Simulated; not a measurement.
Reactions of `CC[SiH](O)P`.

Isolated molecules relaxed with PBE0-D4/def2-TZVP; ΔE leaves out vibrations. CCSD(T)/CBS adds triple-zeta CCSD(T) − MP2 to the extrapolated MP2 energy (def2 sets, frozen cores). This one scheme is used for every species. DFT in def2-TZVPP. Elements past krypton have def2 core potentials. For Se, Sn outer-core shells are correlated without core-valence functions, which leaves a few kJ/mol of doubt a bond. Scalar relativity is left out up to krypton. One conformer a species, not always the lowest.

```
                                                                    reaction  CCSD(T)/CBS(def2) (kJ/mol)
`CC[SiH](O)P` + `[CH3][SnH2][AlH2]` → `CC[SiH2]P` + `[CH3][SnH]([OH])[AlH2]`                           ?
       `CC[SiH](O)P` + `[SeH][SiH2][SeH]` → `P[Se][SiH2][SeH]` + `CC[SiH2]O`                           3
                                                `CC[SiH](O)P` → `COC[SiH2]P`                         235
      `CC[SiH](O)P` + `[OH][AlH][SiH3]` → `[SiH3][AlH][PH2]` + `CC[SiH](O)O`                          -8
                                `CC[SiH](O)P` + CH₃NH₂ → `CNP` + `CC[SiH2]O`                          46
                       `CC[SiH](O)P` + silanol → `O[SiH]([SiH3])P` + ethanol                         166
                                               `CC[SiH](O)P` → `C[SiH](C)OP`                           ?
                                             `CC[SiH](O)P` → `CC[Si]O` + PH₃                           ?
                                     `CC[SiH](O)P` + H₂ → `C[SiH](O)P` + CH₄                         -81
                                                `CC[SiH](O)P` → `CC[SiH2]PO`                         119
```

Task: Fill in the missing values. (Best estimate.)

Result: The calculation gave: `CC[SiH](O)P` + `[CH3][SnH2][AlH2]` → `CC[SiH2]P` + `[CH3][SnH]([OH])[AlH2]`: +66.8 kJ/mol; `CC[SiH](O)P` → `C[SiH](C)OP`: -28.8 kJ/mol; `CC[SiH](O)P` → `CC[Si]O` + PH₃: +202.0 kJ/mol.

Largest T1 diagnostic: 0.014, for `[SiH3][AlH][PH2]`.

Wall times of runs on species here (2 to 14 atoms): PBE0-D4/def2-TZVPP single point (23 runs), 0.05 to 19 s each; PBE0-D4/def2-TZVP relaxation (23 runs), 0.15 s to 3.6 min each; CCSD(T)/def2-TZVPP single point (23 runs), 0.1 s to 13 min each; PBE0-D4/def2-TZVP vibrational analysis (16 runs), 0.15 s to 7.7 min each. They ran on 2 to 4 threads of various AMD EPYC, Arm Neoverse and Intel Xeon processors (where recorded). Some hosts were shared, so the times are rough. The program was a development build.
